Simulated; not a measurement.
H4F2Ga2, singlet, geometry from GFN2-xTB (such geometries of metal compounds can be far from the true shape); HF/STO-3G run with an electronic-structure code.

Input for the program:
Input:
```yaml
crystal:
  periodic: [false, false, false]
  atoms:
    - {symbol: Ga, position_ang: [1.56446201, 0.01320108, 0.00068489]}
    - {symbol: Ga, position_ang: [-1.56446201, -0.01320108, -0.00068489]}
    - {symbol: F, position_ang: [-0.01047728, 1.24119614, 0.00902794]}
    - {symbol: H, position_ang: [2.15845771, 0.00795785, 1.41089961]}
    - {symbol: H, position_ang: [2.15951905, 0.02847765, -1.40900930]}
    - {symbol: F, position_ang: [0.01047728, -1.24119614, -0.00902794]}
    - {symbol: H, position_ang: [-2.15951905, -0.02847765, 1.40900930]}
    - {symbol: H, position_ang: [-2.15845771, -0.00795785, -1.41089961]}
basis:
  gaussian:
    orbitals: STO-3G
hamiltonian:
  xc: hf
accuracy: high
```

It wrote (shortened):

```
Functional definition: HF
864 factors; integrals over basis functions are off by at most 4.6e-8 eV
mean field evaluation 1: about -108849.8882 eV, gradient 2.2e1 eV
mean field evaluation 2: about -108849.9802 eV, gradient 2.2e1 eV
mean field evaluation 4: about -108852.6474 eV, gradient 1.9e0 eV
mean field evaluation 8: about -108852.6886 eV, gradient 1.0e-3 eV
mean field evaluation 16: about -108852.6849 eV, gradient 1.4e-8 eV
mean field -108852.68486133 eV, -4000.2623856539 hartree, gradient 1.4e-8 eV, S^2 0.000000; 0 other end points of the search recorded, 0 dependent functions left out
reference -108852.68486133 eV, -4000.2623856539 hartree; 42, 42 occupied and 8, 8 virtual orbitals, 864 factors
Total energy: -108852.68486133 eV, -4000.2623856539 hartree
```
